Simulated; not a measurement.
Computed with an electronic-structure code on PBE0-D4/def2-TZVP structures; ΔE is electronic, products minus reactants. CBS: MP2 limit from def2 TZ/QZ plus the TZ coupled-cluster correction, frozen cores. DFT in def2-TZVPP. Elements past krypton have def2 core potentials. For Sn outer-core shells are correlated without core-valence functions, which leaves a few kJ/mol of doubt a bond. One conformer a species, not always the lowest.

Consider the formal exchange of groups at the Sn–C bond: `C[CH](C)[SnH3]` + `N[CH2][SnH3]` → `[SnH3][SnH3]` + `CC(C)CN`.

`C[CH](C)[SnH3]`:

```xyz
14

C     0.574    1.363    0.522
C     0.456    0.051   -0.240
C     0.897   -1.136    0.603
Sn   -1.561   -0.233   -0.968
H     0.301    2.225   -0.091
H     1.603    1.517    0.869
H    -0.067    1.370    1.409
H     1.080    0.103   -1.138
H     1.929   -1.001    0.951
H     0.271   -1.249    1.494
H     0.857   -2.077    0.049
H    -2.626   -0.337    0.369
H    -1.676   -1.679   -1.877
H    -2.038    1.083   -1.953
```

`N[CH2][SnH3]`:

Cartesian coordinates in Å:
```
N 0.548 0.750 1.301
C -0.575 0.409 0.442
Sn 0.087 -0.957 -1.090
H 1.255 1.265 0.793
H 0.254 1.334 2.075
H -1.324 -0.129 1.029
H -1.085 1.261 -0.029
H 1.517 -0.323 -1.787
H -1.098 -1.121 -2.314
H 0.422 -2.489 -0.420
```

`[SnH3][SnH3]`:

Z-matrix (Å, degrees):
```
Sn
Sn 1 2.767
H 1 1.707 2 110.6
H 1 1.707 2 110.6 3 120.0
H 1 1.708 2 110.6 3 -120.0
H 2 1.707 1 110.6 3 -179.4
H 2 1.707 1 110.6 3 -59.4
H 2 1.708 1 110.6 3 60.6
```

`CC(C)CN`:

Z-matrix (Å, degrees):
```
C
C 1 1.520
H 1 1.095 2 110.6
H 1 1.093 2 111.9 3 120.4
H 1 1.093 2 111.2 3 -119.5
C 2 1.521 1 111.0 3 61.9
C 2 1.531 1 111.9 3 -61.4
H 2 1.099 1 108.2 3 -179.5
H 6 1.093 2 111.5 1 58.0
H 6 1.093 2 111.4 1 178.6
H 6 1.095 2 110.7 1 -61.6
N 7 1.450 2 117.3 1 -61.0
H 7 1.096 2 108.6 1 176.5
H 7 1.097 2 108.7 1 61.7
H 12 1.012 7 111.1 2 62.7
H 12 1.013 7 110.7 2 -56.1
```

```
             level  ΔE (kJ/mol)  difference from CCSD(T)/CBS
         revPBE-D4        -95.8                          1.5
           ωB97X-V       -101.7                         -4.4
               PBE       -101.7                         -4.4
            r2SCAN       -104.7                         -7.4
           r2SCAN0       -110.4                        -13.1
RPA@PBE/def2-TZVPP        -87.4                          9.9
       HF/def2-SVP       -126.8                        -29.5
     HF/def2-QZVPP       -113.3                        -16.0
    MP2/def2-QZVPP        -94.2                          3.1
     MP2/CBS(def2)        -95.7                          1.6
       CCSD(T)/CBS        -97.3                            0
```

Largest T1 diagnostic among the species: 0.013.

From r2SCAN to r2SCAN0 (25 % exact exchange), in def2-TZVPP and without D4, ΔE moves by −5.7 kJ/mol. Leaving LDA and LC-ωPBE aside and taking each functional with its dispersion term where it has one, the values, not all of them listed here, spread over 16.4 kJ/mol, from r2SCAN0-D4 to BLYP-D4. LDA lies −11.7 kJ/mol from PBE without D4. In def2-TZVPP, CCSD(T) changes the Hartree–Fock value by +19.6 kJ/mol (the triples alone add +3.0 kJ/mol) and MP2 changes it by +21.2 kJ/mol.

CCSD(T)/CBS has its own doubt, a few kJ/mol and more with outer-core shells, so smaller differences from it don't rank the levels.

Wall times of runs on species here (8 to 16 atoms): revPBE-D4/def2-TZVPP single point (4 runs), 0.75 to 2.7 s each; LC-wPBE/def2-TZVPP single point (4 runs), 0.95 to 3.3 s each; PBE0-D4/def2-TZVPP single point (4 runs), 1.1 to 3.5 s each; wB97X-V/def2-TZVPP single point (4 runs), 3 to 9.5 s each; MP2/def2-QZVPP single point (4 runs), 4.8 to 40 s each; CCSD(T)/def2-TZVPP single point (4 runs), 28 s to 16 min each. They ran on 2 to 4 threads of AMD EPYC 9R45 or Arm Neoverse V2 (where recorded). Some hosts were shared, so the times are rough. The program was a development build.
